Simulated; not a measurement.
All-electron atom: Bh+ in [Rn] 5f14 6d6 (not the ground configuration). All-electron calculation, scalar-relativistic Kohn-Sham, PBE, spin-polarised, spherical densities, finite nucleus; open shells are filled with parallel spins first (spin-orbit coupling, left out, can overturn this in heavy ions); Fermi nuclear charge, rms radius 5.97 fm (estimated from 0.836 A^(1/3) + 0.57 fm). Program: a radial shooting solver on a logarithmic mesh with Libxc functionals.

Normalised radial functions P(r) = r R(r), r in bohr:

```
   r/bohr * 6s down, o 5f down, + 6d up (the largest magnitude, 1.19, reaches the edge; | marks zero, & curves that meet)
 0.001182                             &  *
  0.00188                             &   *
 0.002966                             &   *
 0.004717                             &   *
 0.007502                             & *
  0.01184                             &
  0.01882                         *   o+
  0.02994                       *     o +
  0.04724                            *| o+
  0.07513                             |   +o *
   0.1185                             |+*        o
   0.1885                  *     +    |              o
   0.2998                           + |   o*
    0.473          o                  |      +    *
   0.7523  o       *                  |+
    1.197      *       o +            |
    1.888            +          * o   |
    3.002                   +        o*
    4.737                          +  &
    7.534                             &
```

6s down: eigenvalue -103.14 eV, 5 radial nodes at r = 0.0113, 0.0488, 0.127, 0.276, 0.578 bohr, <r> = 1.05 bohr, 90 % of the charge inside 1.48 bohr. 5f down: eigenvalue -42.100 eV, 1 radial node at r = 0.326 bohr, <r> = 0.828 bohr, 90 % of the charge inside 1.27 bohr. 6d up: eigenvalue -11.903 eV, 3 radial nodes at r = 0.126, 0.325, 0.785 bohr, <r> = 2.12 bohr, 90 % of the charge inside 3.26 bohr.

The calculation behind this needed 0.48 s of wall time on one thread (processor not recorded).
